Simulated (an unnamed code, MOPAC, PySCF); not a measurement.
System: CF, charge 1, multiplicity 1. SMILES: [C][F+]
Coordinates optimised at B3LYP-D3(BJ)/def2-TZVP (unnamed code):
```xyz
2

C      0.0000     0.0000    -0.6936
F      0.0000     0.0000     0.4624
```
Charge +1, spin multiplicity 1.

Unscaled harmonic wavenumbers (cm⁻¹) in rising order, each level at the stationary point that it reaches from this structure (no distance between atoms moves by over 0.3 Å); the order of modes can differ between levels, and a negative number is imaginary. B3LYP-D3(BJ)/def2-TZVP (PySCF, at the structure above): 1787.

PM3 (MOPAC): 1746. Zero-point energy 2.5 against 2.6 kcal/mol; where all levels lie over 400 cm⁻¹, the wavenumbers are on average 0.977 times those of B3LYP-D3(BJ)/def2-TZVP.

PM7 (MOPAC): 1656. Zero-point energy 2.4 against 2.6 kcal/mol; where all levels lie over 400 cm⁻¹, the wavenumbers are on average 0.927 times those of B3LYP-D3(BJ)/def2-TZVP.

HF/6-31G* (unnamed code): 1962. Zero-point energy 2.8 against 2.6 kcal/mol; where all levels lie over 400 cm⁻¹, the wavenumbers are on average 1.098 times those of B3LYP-D3(BJ)/def2-TZVP.
